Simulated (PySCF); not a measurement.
Compound: C5H10ClOSi (doublet state).
SMILES with atom numbers: `[CH2:1]=[CH:2][C@@H:3]([Cl:4])[C@@H:5]([CH3:6])[O:7][SiH2:8]` (hydrogens: H9, H10 on C1; H11 on C2; H12 on C3; H13 on C5; H14, H15, H16 on C6; H17, H18 on Si8)

Structure used (GFN2-xTB), in Å, numbered top down from 1:
```
atom  x, y, z in Å
C1     2.7526   -0.4343   -0.3404
C2     1.5351   -0.9454   -0.3469
C3     0.3100   -0.1653   -0.6731
Cl4   -0.3502   -0.8115   -2.2134
C5    -0.7796   -0.2753    0.4018
C6    -0.2017    0.0918    1.7699
O7    -1.8498    0.5620    0.1494
Si8   -2.7093    0.9394   -1.1925
H9     2.9327    0.6054   -0.5586
H10    3.6176   -1.0329   -0.1132
H11    1.3685   -1.9933   -0.1378
H12    0.5385    0.8877   -0.8550
H13   -1.1370   -1.3183    0.4248
H14    0.5796   -0.6049    2.0587
H15    0.2095    1.0979    1.7369
H16   -0.9989    0.0680    2.5082
H17   -1.9600    1.8138   -2.0900
H18   -3.8665    1.5214   -0.5404
```

The hyperfine couplings belong to this conformer and change with its torsions.

Computed, not measured: UKS B3LYP, pcH-1 on C Cl H O Si, non-relativistic, mean-field spin-orbit, GIAO (PySCF). The structure is a single GFN2-xTB conformer in the gas phase; no vibrational or solvent corrections. A GFN2-xTB geometry isn't a minimum of the functional, and hyperfine couplings can be far from their values at a DFT geometry, by a factor of two or more for some ions and for spin on atoms past the first row. The SCF solution wasn't tested for stability.

Question: Predict the first-order ENDOR lines of H17/H18, H13 and Cl4 under fast tumbling at B = 340.8 mT (X band).

Answer: For S = 1/2 in fast tumbling each set of equivalent nuclei gives two lines, ν± = |νn ± a/2| to first order, with νn = g_N μN B/h and μN/h = 7.62259 MHz/T.

| nuclei | isotope | g_N | νn (MHz) | a_iso (MHz) | lower line (MHz) | upper line (MHz) |
| --- | --- | --- | --- | --- | --- | --- |
| H17/H18 | 1H | 5.5857 | 14.51 | 89.88 | 30.43 | 59.45 |
| H13 | 1H | 5.5857 | 14.51 | 7.85 | 10.59 | 18.43 |
| Cl4 | 35Cl | 0.5479 | 1.42 | 18.30 | 7.73 | 10.57 |

Question: Which pairs are centred on the nuclear Larmor frequency, and which on half the coupling?

Answer: Centred on νn, since |a| < 2νn: H13. Centred on |a|/2 and split by 2νn: H17/H18 and Cl4.

Question: At what field would the lower line of H17/H18 fall to zero frequency?

Answer: Where νn = |a|/2, that is B = 44.94 MHz/(5.5857 × 7.62259 MHz/T) = 1060 mT, as far as first order holds there.

Means are taken over nuclei equivalent by connectivity, which assumes that they swap fast.

Main isotope only: 35Cl (natural samples also hold 24 % 37Cl, magnetic too, which adds its own pattern).

Run time: the PySCF run behind this (18 atoms in its input) took 2 min on one thread of Arm Neoverse V2, with a peak memory of 1.1 GiB. The host was shared, so the time is rough.
